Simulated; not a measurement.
The americium ion Am2+, 93 electrons, occupied as [Rn] 5f7 (the NIST ground configuration).

Method: Dirac Kohn-Sham, LDA (Slater exchange, Perdew-Wang correlation), spin-unpolarised, spherical densities, point nucleus; open shells fill j = l - 1/2 first; computed with a radial shooting solver on a logarithmic mesh with Libxc functionals.

Energy parts (hartree):
part                       energy
total                 -30505.2372
kinetic                38145.8221
electron-nucleus      -79443.9741
Hartree                11285.9626
exchange-correlation    -493.0477

Orbitals (lengths in bohr, moments of r in powers of bohr):
| orbital | occ. | eigenvalue (hartree) | <r^4> | <1/r> |
|---|---|---|---|---|
| 1s1/2 | 2 | -4603.145 | 1.645e-07 | 130.6 |
| 2s1/2 | 2 | -870.6353 | 0.00002196 | 33.22 |
| 2p1/2 | 2 | -840.3195 | 0.00001245 | 33.09 |
| 2p3/2 | 4 | -675.1533 | 0.00002485 | 23.65 |
| 3s1/2 | 2 | -222.3186 | 0.0007808 | 12.03 |
| 3p1/2 | 2 | -208.5601 | 0.0006587 | 11.91 |
| 3p3/2 | 4 | -170.1821 | 0.001089 | 9.412 |
| 3d3/2 | 4 | -148.7021 | 0.0006829 | 9.319 |
| 3d5/2 | 6 | -141.0608 | 0.0007869 | 8.833 |
| 4s1/2 | 2 | -57.98016 | 0.01561 | 5.159 |
| 4p1/2 | 2 | -51.73353 | 0.01577 | 5.043 |
| 4p3/2 | 4 | -41.55578 | 0.02482 | 4.180 |
| 4d3/2 | 4 | -31.70420 | 0.02552 | 4.006 |
| 4d5/2 | 6 | -29.85410 | 0.02886 | 3.834 |
| 4f5/2 | 6 | -16.87268 | 0.02904 | 3.581 |
| 4f7/2 | 8 | -16.37719 | 0.03080 | 3.516 |
| 5s1/2 | 2 | -13.39337 | 0.2696 | 2.316 |
| 5p1/2 | 2 | -10.90659 | 0.3195 | 2.201 |
| 5p3/2 | 4 | -8.38920 | 0.5104 | 1.875 |
| 5d3/2 | 4 | -4.76829 | 0.8397 | 1.653 |
| 5d5/2 | 6 | -4.39486 | 0.9666 | 1.586 |
| 6s1/2 | 2 | -2.36109 | 6.714 | 0.9639 |
| 6p1/2 | 2 | -1.64258 | 11.05 | 0.8503 |
| 6p3/2 | 4 | -1.24926 | 20.40 | 0.7120 |
| 5f5/2 | 6 | -0.60565 | 10.54 | 1.030 |
| 5f7/2 | 1 | -0.56296 | 12.54 | 0.9966 |

The highest occupied level is 5f7/2 at -15.319 eV. For comparison, the ionisation energy in NIST's Atomic Spectra Database is 21.7 eV (semi-empirical). In exact Kohn-Sham theory the highest level is minus the ionisation energy, but local and semilocal functionals leave it too shallow, through self-interaction and a potential that decays too fast; potentials with the right tail come closer. The density falls to 0.001 e/bohr^3 at r = 3.71 bohr.

Beside tabulated values, note that spin-unpolarised runs miss the spin-polarisation part of the exchange energy of open shells.

The calculation behind this needed 0.3 s of wall time on one thread (processor not recorded).
